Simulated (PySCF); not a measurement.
Several orderings of computed values.

Each SMILES stands for a single optimised conformer of the isolated species, non-relativistic unless stated. Electronic properties by PySCF.

The conformers computed, where there is a choice (atom-mapped SMILES and torsion angles):
- `[O:1]=[CH:2]/[C:3]([SiH3:4])=[CH:5]\[C:6]([F:7])([F:8])[CH2:9][F:10]`: O1–C2–C3–Si4 -115°, C3–C5–C6–F7 41°, C5–C6–C9–F10 -45°
- `[CH2:1]=[CH:2][C:3]([CH3:4])([CH:5]=[CH2:6])[O:7][CH3:8]`: C1–C2–C3–C4 80°, C2–C3–C5–C6 106°, C2–C3–O7–C8 180°
- `[CH2:1]1[CH2:2][CH:3]([CH:4]2[CH2:5][O:6][CH2:7]2)[CH2:8]1`: C2–C3–C4–C5 -177°
- `[CH3:1][P:2]([CH3:3])(=[O:4])[OH:5]`: H–O5–P2–C1 -126°
- `[CH3:1][CH2:2][O:3][C:4](=[O:5])[O:6][CH:7]([CH3:8])[CH3:9]`: C1–C2–O3–C4 83°, C2–O3–C4–O5 3°, O3–C4–O6–C7 -179°, C4–O6–C7–C8 -128°
- `[CH2:1]=[C:2]([CH2:3][CH2:4][F:5])[C:6](=[O:7])[O-:8]`: C1–C2–C3–C4 -114°, C2–C3–C4–F5 174°, C1–C2–C6–O7 -5°
- `[CH2:1]=[CH:2][CH2:3][C@@H:4]([S@:5](=[O:6])[O-:7])[C:8]([F:9])([F:10])[F:11]`: C1–C2–C3–C4 117°, C2–C3–C4–S5 168°, C3–C4–S5–O6 54°, C3–C4–C8–F9 -43°
- `[CH3:1][C:2]([CH3:3])([CH3:4])[C:5]1=[CH:6][P@@H+:7]1[CH2:8][SiH3:9]`: C1–C2–C5–C6 -3°, C6–P7–C8–Si9 70°
- `[CH3:1][O:2][C@:3]1([CH3:4])[CH:5]=[C:6]([CH3:7])[CH2:8]1`: C1–O2–C3–C4 70°
- `[CH3:1][C@@H:2]1[CH2:3][P@:4]1(=[NH:5])[c:6]1[cH:7][cH:8][cH:9][o:10]1`: C3–P4–C6–C7 159°

The conformers of `O=S1CCCCCC1` and `C=C(C)C1(F)CSCSC1` aren't listed.

Task: Rank by dipole moment, lowest first (PBE0/pcSseg-1 at GFN2-xTB geometries).
A. `C1CC(C2COC2)C1`
B. `CP(C)(=O)O`
C. `O=C/C([SiH3])=C\C(F)(F)CF`
D. `CCOC(=O)OC(C)C`
E. `C=CC(C)(C=C)OC`

Result: D (0.42 D), E (1.27 D), A (2.15 D), C (2.49 D), B (2.67 D).

Task: Rank by smallest rotational constant, lowest first (GFN2-xTB).
A. `O=P(C)(O)C`
B. `C1CC(C2COC2)C1`
C. `CCOC(=O)OC(C)C`
D. `[SiH3]/C(=C/C(F)(CF)F)C=O`
E. `C=C(CCF)C(=O)[O-]`
F. `FC([C@H]([S@@]([O-])=O)CC=C)(F)F`

Result: F (0.585 GHz), D (0.679 GHz), C (0.745 GHz), E (0.997 GHz), B (1.066 GHz), A (3.641 GHz).

Task: By how much do the two ends of that ranking differ?

Result: By 3.056 GHz, between `CP(C)(=O)O` and `C=CC[C@@H]([S@](=O)[O-])C(F)(F)F`.

Task: Rank by HOMO–LUMO gap, lowest first (PBE0/pcSseg-1 at GFN2-xTB geometries).
A. `O=S1CCCCCC1`
B. `CP(C)(=O)O`
C. `C(C(OC)(C)C=C)=C`
D. `C=C(C)C1(F)CSCSC1`
E. `CCOC(=O)OC(C)C`
F. `O=C/C([SiH3])=C\C(F)(F)CF`

Result: F (5.92 eV), D (6.25 eV), A (7.19 eV), C (7.38 eV), B (8.88 eV), E (9.67 eV).

Task: Rank by HOMO energy, highest first (PBE0/pcSseg-1 at GFN2-xTB geometries).
A. `O=C/C([SiH3])=C\C(F)(F)CF`
B. `C=CC(C)(C=C)OC`
C. `CC(C)(C)C1=C[P@@H+]1C[SiH3]`
D. `CCOC(=O)OC(C)C`
E. `C=C(C)C1(F)CSCSC1`
F. `CO[C@]1(C)C=C(C)C1`
G. `O=S1CCCCCC1`
H. `C[C@@H]1C[P@]1(=N)c1ccco1`

Result: H (-6.01 eV), G (-6.34 eV), E (-6.46 eV), F (-6.97 eV), B (-7.27 eV), A (-7.86 eV), D (-8.32 eV), C (-12.66 eV).

Task: Give the two extremes of that set in hartree.

Result: `CC(C)(C)C1=C[P@@H+]1C[SiH3]`: -0.465 Eh; `C[C@@H]1C[P@]1(=N)c1ccco1`: -0.221 Eh.

Time and hardware: 12 timed runs behind this (PBE0/pcSseg-1 NMR shielding; inputs of 12 to 25 atoms) needed 19 s to 2.1 min of wall time each (median 49 s), on one thread of various AMD EPYC, Arm Neoverse and Intel Xeon processors (where recorded). Some hosts were shared with other jobs.
